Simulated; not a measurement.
Ligand exchange: Cd(CH3)(SH) + GaH(CH3)(SH) → Cd(SH)2 + GaH(CH3)2

Species: Cd(CH3)(SH), singlet; GaH(CH3)(SH), singlet; Cd(SH)2, singlet; GaH(CH3)2, singlet. The partners trade CH3 for SH: Cd–CH3 and Ga–SH bonds give way to Cd–SH and Ga–CH3.

Shapes, held fixed at every level: PBE0-D4/def2-TZVP. Flexible molecules stand in one conformer, not always the lowest. Programs: an electronic-structure code. Electronic energies: no zero-point or thermal term.

```tsv
level	kind	ΔE (kJ/mol)	less CCSD(T)/def2-TZVPP	core time (sum over the molecules)
SPW92/def2-TZVPP	LDA	+19.2	+3.1	11 s
r2SCAN-D4/def2-TZVPP	meta-GGA	+14.7	-1.4	45 s
BHLYP-D4/def2-TZVPP	global hybrid	+8.0	-8.1	25 s
PBE0-D4/def2-TZVPP	global hybrid	+11.9	-4.2	25 s
wB97M-V/def2-TZVPP	range-separated hybrid	+9.6	-6.5	87 s
MP2/def2-SVP	perturbation theory	+16.0	-0.1	–
MP2/def2-TZVPP	perturbation theory	+19.5	+3.4	–
CCSD(T)/def2-TZVPP	coupled cluster or CI	+16.1	0.0	9 min
```

The highest level, CCSD(T)/def2-TZVPP, gives ΔE = +16.1 kJ/mol; the levels span +8.0 to +19.5. The column of differences is taken from that level and isn't an error. No measured value is set beside it here. For atoms past krypton def2 sets carry core potentials with scalar relativity. Relativity is left out for Ga unless named. Correlated rows may include outer-core shells of Cd, Ga, which these sets cover unevenly. Core time is wall time times threads, on shared x86 and Arm servers, and rough.

Timing: 30 timed runs behind this (inputs of 5 to 10 atoms) took 0.95 s to 2 min of wall time each (median 4.2 s), on 2 threads (processor not recorded). Among them: BHLYP-D4/def2-TZVPP single point (4 runs, 5 to 10 atoms), 2 to 4.3 s each; PBE0-D4/def2-TZVP vibrational analysis (2 runs, 5 to 8 atoms), 56 s to 2 min each. This isn't a like-for-like benchmark. The program was a development build.
